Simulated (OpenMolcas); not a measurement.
## Cr2+ in a ligand field

Cr2+ with 3 ligands (cyanide (C-bound)) in trigonal planar coordination (D3h) at 2.03 Å. A charge of +0.333 e stands 2.4 Å behind each ligand. Ligand basis ANO-RCC-VDZP.

```json
{"Program": "OpenMolcas 26.06", "Method": "SS-CASPT2, IPEA 0.25 Eh, imaginary shift 0.1 Eh (closed shells correlated: 3s 3p and the ligand valence shells)", "Basis": "ANO-RCC-VDZP [5s4p2d1f]", "Scalar Hamiltonian": "DKH2, point nucleus", "Active space": "4 electrons in 5 orbitals (3d)", "State averaging": "2S+1 = 5 even, 5 roots; 2S+1 = 3 even, 45 roots; 2S+1 = 1 even, 50 roots", "Spin-orbit coupling": "RASSI with atomic mean-field integrals over the reference wave functions"}
```

The lowest spin-free states (labels of D3, the rotations of D3h), above the lowest:

```csv
State,Degeneracy,E (cm-1)
5E,2,0
2S+1 = 5,1,7310
5E,2,7550
3E,2,15080
2S+1 = 3,1,15270
2S+1 = 3,1,15410
2S+1 = 3,1,15550
3E,2,15620
3E,2,15730
2S+1 = 3,1,16890
3E,2,16970
2S+1 = 3,1,17220
2S+1 = 3,1,17380
3E,2,17960
3E,2,18680
2S+1 = 3,1,19050
3E,2,20620
2S+1 = 1,1,21100
3E,2,21120
1E,2,21250
```

The lowest levels with spin-orbit coupling:

```json
{"E (cm-1)": "0", "Degeneracy": "2", "2S+1": "5", "g": "0.00 0.00 4.74"}
{"E (cm-1)": "110", "Degeneracy": "2", "2S+1": "5", "g": "0.00 0.00 0.73"}
{"E (cm-1)": "220", "Degeneracy": "2", "2S+1": "5", "g": "0.00 0.00 3.27"}
{"E (cm-1)": "320", "Degeneracy": "1", "2S+1": "5", "g": ""}
{"E (cm-1)": "320", "Degeneracy": "1", "2S+1": "5", "g": ""}
{"E (cm-1)": "430", "Degeneracy": "2", "2S+1": "5", "g": "0.00 0.00 11.28"}
{"E (cm-1)": "7350", "Degeneracy": "1", "2S+1": "5", "g": ""}
{"E (cm-1)": "7370", "Degeneracy": "2", "2S+1": "5", "g": "0.00 0.00 4.12"}
{"E (cm-1)": "7470", "Degeneracy": "2", "2S+1": "5", "g": "0.00 0.00 7.73"}
{"E (cm-1)": "7690", "Degeneracy": "2", "2S+1": "5", "g": "0.00 0.00 4.99"}
{"E (cm-1)": "7710", "Degeneracy": "1", "2S+1": "5", "g": ""}
{"E (cm-1)": "7870", "Degeneracy": "1", "2S+1": "5", "g": ""}
{"E (cm-1)": "7880", "Degeneracy": "2", "2S+1": "5", "g": "0.00 0.00 2.90"}
{"E (cm-1)": "7880", "Degeneracy": "2", "2S+1": "5", "g": "0.00 0.00 6.24"}
{"E (cm-1)": "7880", "Degeneracy": "2", "2S+1": "5", "g": "0.00 0.00 9.97"}
{"E (cm-1)": "15070", "Degeneracy": "1", "2S+1": "3", "g": ""}
{"E (cm-1)": "15170", "Degeneracy": "1", "2S+1": "3", "g": ""}
{"E (cm-1)": "15260", "Degeneracy": "2", "2S+1": "3", "g": "0.00 0.00 1.82"}
{"E (cm-1)": "15410", "Degeneracy": "2", "2S+1": "3", "g": "0.00 0.00 5.48"}
{"E (cm-1)": "15510", "Degeneracy": "2", "2S+1": "3", "g": "0.00 0.00 3.71"}
```

Electric-dipole absorption from the lowest level at this geometry, strongest bands:

```tsv
E (cm-1)	λ (nm)	f
430	23400	6.98e-05
7470	1340	4.46e-05
7880	1270	6.83e-06
7880	1270	2.07e-04
```

Powder χT (cm3 K/mol): 0.727 at 2 K, 0.828 at 10 K, 1.29 at 50 K, 1.69 at 100 K, 2.22 at 200 K, 2.53 at 300 K. The effective moment at 300 K is 2.828 √(χT) = 4.50 μB.

The lowest level has 2S+1 = 5, for which the spin-only value is χT = S(S+1) / 2 = 3.000 cm3 K/mol (g = 2). The computed 2.529 at 300 K differs by -0.471, through orbital momentum, spin-orbit coupling and any other state in reach.

Roots that are degenerate in the reference are averaged as groups; the widest CASPT2 spread within a group is 390 cm-1 (the 2-fold group of multiplicity 1 near 47700 cm-1 above the lowest state of its run). Shifts and gaps below about the spread of the groups concerned are not significant. Over all roots computed the reference weight is 0.68 to 0.70; a low but even weight reflects the number of correlated electrons. An orbital doublet at a regular site is open to a Jahn-Teller distortion, which this geometry leaves out. Ligand-to-metal charge-transfer states are missing. With cyanide B can be far above the real value. With no ligand orbital active B as a rule stays too high, so bands that hang on it stand too high and its fall with covalency is understated. No π* orbital is active, which lowers the field, and the bond length is a model value, so 10Dq can be off either way by tens of per cent, and charge-transfer states below the high d-d states are missing. The distance lies 6 % over the 1.91 Å that this model takes as the normal distance (a Shannon-type radius plus a fixed donor radius); by an R⁻⁵ law this alone changes a d-shell field by about -26 %. No measured value stands beside these numbers; the geometry is a model, was not optimised and need not be the one that this ion takes.

With an even number of electrons the g values are those of a degenerate or nearly degenerate non-Kramers pair.

Run time: the OpenMolcas run behind this (7 atoms in its input) took 6.3 min (wall time) on one thread of Arm Neoverse V2. The command was `OMP_NUM_THREADS=1 MOLCAS_MEM=2457 MOLCAS_PROJECT=a pymolcas a.inp > a.log`. The host was shared with other jobs.
